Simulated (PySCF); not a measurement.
# C5H5F3O2: full NMR table

| Item | Value |
| --- | --- |
| Formula | C5H5F3O2 |
| SMILES | C=COC(=O)CC(F)(F)F |
| Point group of the computed structure | C1 |
| Degrees of unsaturation | 2 |
| Carbon signals | 5 |
| Proton signals | 4 |

Mapped SMILES: `[CH2:1]=[CH:2][O:3][C:4](=[O:5])[CH2:6][C:7]([F:8])([F:9])[F:10]`. Each H is labelled by its parent atom. Ha(C1) is cis to O3; Hb(C1) is trans to O3.

All values are calculated (PySCF): NMR shieldings at PBE0/pcSseg-1/GIAO, structure optimised with GFN2-xTB. A single conformation, no solvent model, non-relativistic Hamiltonian, fast rotation and ring inversion assumed for equivalent nuclei.

Referencing at the same level of theory: TMS for ¹H (σref 31.72), ¹³C (σref 186.93); ¹⁹F (σref 170.95) vs CFCl3; ¹⁷O (σref 336.08) against H2O.

```tsv
carbon	δC, type	δH (multiplicity)	HMBC from (2–3 bonds)	span of the C tensor (ppm)
C1	104.9, CH2	Ha(C1) 5.33 (m); Hb(C1) 5.06 (m)	H(C2)	191
C2	149.1, CH	7.84 (m)	Ha(C1), Hb(C1)	197
C4	165.9, C	–	H(C2), H(C6)	165
C6	46.7, CH2	3.11 (m)	–	31
C7	133.4, C	–	H(C6)	3
```

Other nuclei:
```json
{"atoms": "F8/F9/F10", "nucleus": "¹⁹F", "environment": "fluorine of a CF3 group", "δ (ppm)": "-76.5", "σ (ppm)": "247.5"}
{"atoms": "O5", "nucleus": "¹⁷O", "environment": "ester carbonyl oxygen", "δ (ppm)": "455.5", "σ (ppm)": "-119.4"}
{"atoms": "O3", "nucleus": "¹⁷O", "environment": "ester alkoxy oxygen", "δ (ppm)": "264.2", "σ (ppm)": "71.9"}
```

1. Carbon types of the structure: 2 × C, 1 × CH, 2 × CH2, which accounts for all hydrogens.
2. δC 165.9: ester carbonyl carbon; it is a carbonyl in resonance with an O or N lone pair, the region of acids, esters and amides.
3. δC 149.1: alkene carbon bearing oxygen; an sp2 carbon further deshielded by the attached heteroatom.
4. δC 133.4: CF3 carbon; 3 electronegative neighbours deshield it.
5. δC 104.9: β carbon of an enol-ether or enamine type C=C; the O or N lone pair pushes π density onto this β carbon and shields it.
6. δC 46.7: sp3 CH2 α to a carbonyl; the adjacent C=O deshields it moderately.

Splittings by ¹⁹F in the carbon and heteronuclear signals aren't shown, as no couplings were computed. Shifts are as computed. Against solution values, carbons near 30 ppm lie about +3 ppm off and those near 130 ppm about +5 ppm. Of 1211 compounds with measured shifts, 218 miss one by over three times the rms of a fit or turn the order of signals round; such compounds aren't used in these exercises. Unscaled 19F shifts against computed CFCl3 carry errors that often reach 10 to 50 ppm. Unscaled 17O shifts of doubly bonded oxygen tend to come out too high, by tens of ppm or more. Experimental scales use liquid or dissolved standards, which lie at an offset from isolated H2O (liquid H2O: subtract about 36 ppm). Multiplicities follow the n + 1 count of equivalent neighbours, as no J values were calculated; m marks all less simple cases, F and P coupling included.

Time and hardware: the PBE0/pcSseg-1 NMR shielding run behind this (15 atoms in its input) needed 24 s of wall time on one thread (processor not recorded).
